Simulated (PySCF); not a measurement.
# Finite-field polarisability of Xe⁺ (xenon, charge +1)

[Kr] 4d10 5s2 5p5, 2P determinant. All numbers are calculated (PySCF 2.14, a scalar-relativistic core potential, in def2-QZVPPD with the def2 core potential (28 electrons)). Frozen: 4s2 4p6 4d10. Energy changes in a uniform field (μhartree):

```
axis  F (au)        HF       MP2      CCSD   CCSD(T)
   x  0.0034   -99.800  -100.156   -99.876   -99.981
   x  0.0068  -399.236  -400.664  -399.544  -399.964
   y  0.0033   -98.309   -98.759   -98.352   -98.528
   y  0.0066  -393.307  -395.109  -393.480  -394.183
```

By symmetry the remaining axis equals y.

(1) Derive α along x at CCSD(T) from the two fields.

(2) And the mean polarisability at each level?

Results:

(1) With ΔE = −αF²/2 − γF⁴/24, α = −(16 ΔE(F) − ΔE(2F))/(6F²) = 17.30 bohr³.

(2) The components xx, yy, zz at CCSD(T) are 17.30, 18.09, 18.09, the third axis being equal by symmetry to one of the two computed. Means: HF 17.79, MP2 17.87, CCSD 17.80, CCSD(T) 17.83 bohr³.
